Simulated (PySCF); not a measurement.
Al(H)2(OH)(OMe2) (C2H9AlO2), SMILES COC.[AlH2][OH] (of its parts, which are bonded in the computed structure), neutral, multiplicity 1. Atoms are numbered in the order given.

```xyz
14

Al    -0.7824     0.7279     0.7287
H     -0.3372     0.4994     2.2463
H     -2.2663     0.3040     0.2820
O     -0.0628     2.0524    -0.1416
H     -0.5930     2.6697    -0.6473
C      0.9041    -0.5328    -1.3873
O      0.3399    -0.6927    -0.0942
C      0.2924    -2.0188     0.3943
H      0.3026    -1.0732    -2.1367
H      0.8926     0.5469    -1.5819
H      1.9371    -0.9144    -1.3880
H      1.3061    -2.4494     0.4073
H     -0.3704    -2.6396    -0.2304
H     -0.0961    -1.9736     1.4203
```
Charge 0, spin multiplicity 1.

Coordinates come from a PBE0-D3(BJ)/def2-SVP optimisation. The structure was generated by enumeration; whether it is a known compound was not checked.

All values below come from PBE/def2-TZVP run with PySCF.

Atomic charges (e):

```
atom  Mulliken    IAO  Löwdin
----  --------  -----  ------
Al1       0.26   0.76   -0.19
H2       -0.14  -0.24   -0.12
H3       -0.16  -0.25   -0.13
O4       -0.57  -0.84   -0.16
H5        0.29   0.35    0.16
C6       -0.21  -0.23   -0.31
O7       -0.10  -0.29    0.32
C8       -0.22  -0.22   -0.32
H9        0.12   0.14    0.12
H10       0.16   0.19    0.14
H11       0.13   0.15    0.12
H12       0.13   0.15    0.12
H13       0.13   0.15    0.12
H14       0.16   0.18    0.14
```
